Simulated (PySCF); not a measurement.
**A survey of 15N NMR shifts**

Theory: GIAO PBE0/pcSseg-1 shieldings, coordinates at the GFN2-xTB level, in PySCF (rapidly exchanging positions averaged, non-relativistic Hamiltonian, isolated molecule, a single conformation).

Shieldings were converted by a linear fit to measured shifts: 15N (scatter 6.3 ppm rms vs CH3NO2, solution or neat liquid). A few per cent of atoms miss by over 2 rms, more outside the fitted compound classes.

Problem. Give the 15N shifts of `CCCN1[SiH2]CC[SiH2]1`, `C=Cc1nnc(C=O)s1`, `C[SiH2]/C=C\[SiH2]N(C)C`, `C#Cc1snnc1OC`, `[SiH3]c1ncn([SiH3])n1`.

Solution. 
```
                                               compound                                       environment  δ (ppm)
                                   CCCN1[SiH2]CC[SiH2]1  nitrogen bonded to C, 2 Si, in a 5-membered ring   -367.4
[CH2:1]=[CH:2][c:3]1[n:4][n:5][c:6]([CH:7]=[O:8])[s:9]1            N5: pyridine-type nitrogen of an azole     15.6
[CH2:1]=[CH:2][c:3]1[n:4][n:5][c:6]([CH:7]=[O:8])[s:9]1            N4: pyridine-type nitrogen of an azole    -28.6
                                C[SiH2]/C=C\[SiH2]N(C)C                        nitrogen bonded to 2 C, Si   -377.2
    [CH:1]#[C:2][c:3]1[s:4][n:5][n:6][c:7]1[O:8][CH3:9]            N5: pyridine-type nitrogen of an azole     21.5
    [CH:1]#[C:2][c:3]1[s:4][n:5][n:6][c:7]1[O:8][CH3:9]            N6: pyridine-type nitrogen of an azole     11.3
         [SiH3:1][c:2]1[n:3][cH:4][n:5]([SiH3:6])[n:7]1            N7: pyridine-type nitrogen of an azole    -62.0
         [SiH3:1][c:2]1[n:3][cH:4][n:5]([SiH3:6])[n:7]1            N3: pyridine-type nitrogen of an azole   -106.5
         [SiH3:1][c:2]1[n:3][cH:4][n:5]([SiH3:6])[n:7]1                    N5: pyrrole-type ring nitrogen   -178.7
```

Problem. Order these by 15N shift, lowest first.
A. C=C(C)[SiH2]CN(C)[SiH3]
B. C=N[SiH2]OC
C. CO/C=N\[SiH3]
D. C=CN([SiH3])[C@@H](C)C[SiH3]

Solution. A (-383.4 ppm, nitrogen bonded to 2 C, Si), D (-316.1 ppm, enamine nitrogen), C (-180.9 ppm, imine nitrogen), B (1.0 ppm, imine nitrogen).

Timing: 9 timed runs behind this (PBE0/pcSseg-1 NMR shielding; inputs of 12 to 23 atoms) needed 20 s to 2.7 min of wall time each (median 51 s), on one thread of various Arm Neoverse and Intel Xeon processors (where recorded). Some hosts were shared, so the times are rough.
